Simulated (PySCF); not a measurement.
Dipole moment (D) of eight molecules of H, C, N, O, S and their like: PBE beside PBE0, computed with PySCF for isolated molecules in the bases named; differences from unrounded values. The eight are the first of their class met in an unordered collection, after screening for sound electronic states; none was chosen by its value, except that the dipole had to exceed 0.05 D. Each molecule has one DFT geometry for both levels.

```json
[
 {"molecule": "C2H4OSe, SMILES C1OC[Se]1", "basis": "def2-TZVP", "PBE0": "0.12", "PBE": "?", "difference": "?"},
 {"molecule": "pent-4-yn-2-one (C5H6O), SMILES C(CC(C)=O)#C", "basis": "def2-TZVP", "PBE0": "2.41", "PBE": "2.21", "difference": "-0.20"},
 {"molecule": "2-methylidene-3H-selenophene (C5H6Se), SMILES C1C=C[Se]C1=C", "basis": "def2-TZVP", "PBE0": "1.50", "PBE": "1.39", "difference": "-0.11"},
 {"molecule": "C5H6O2, SMILES C1(CC=O)COC=1", "basis": "def2-TZVP", "PBE0": "1.98", "PBE": "1.89", "difference": "-0.10"},
 {"molecule": "N-methylbuta-2,3-dien-1-amine (C5H9N), SMILES C=C=CCNC", "basis": "def2-TZVP", "PBE0": "0.89", "PBE": "?", "difference": "?"},
 {"molecule": "2-ethylidene-1,3-dioxole (C5H6O2), SMILES C1(OC=CO1)=CC", "basis": "def2-TZVP", "PBE0": "1.82", "PBE": "?", "difference": "?"},
 {"molecule": "4-methyl-2H-pyrrole (C5H7N), SMILES CC1=CCN=C1", "basis": "def2-TZVP", "PBE0": "2.35", "PBE": "2.27", "difference": "-0.08"},
 {"molecule": "C5H6Se, SMILES C=C=C1CC[Se]1", "basis": "def2-TZVP", "PBE0": "1.69", "PBE": "1.61", "difference": "-0.08"}
]
```

Question: What belongs in the gaps? (An estimate is asked for; the answer gives what the named calculation found.)

Answer: 
- C2H4OSe, SMILES C1OC[Se]1, PBE: 0.14
- C2H4OSe, SMILES C1OC[Se]1, difference: 0.02
- N-methylbuta-2,3-dien-1-amine (C5H9N), SMILES C=C=CCNC, PBE: 0.83
- N-methylbuta-2,3-dien-1-amine (C5H9N), SMILES C=C=CCNC, difference: -0.06
- 2-ethylidene-1,3-dioxole (C5H6O2), SMILES C1(OC=CO1)=CC, PBE: 1.78
- 2-ethylidene-1,3-dioxole (C5H6O2), SMILES C1(OC=CO1)=CC, difference: -0.04

PBE lies below PBE0 in 7 and above it in 1 of the eight; the mean signed difference is -0.08 and the largest -0.20 D.
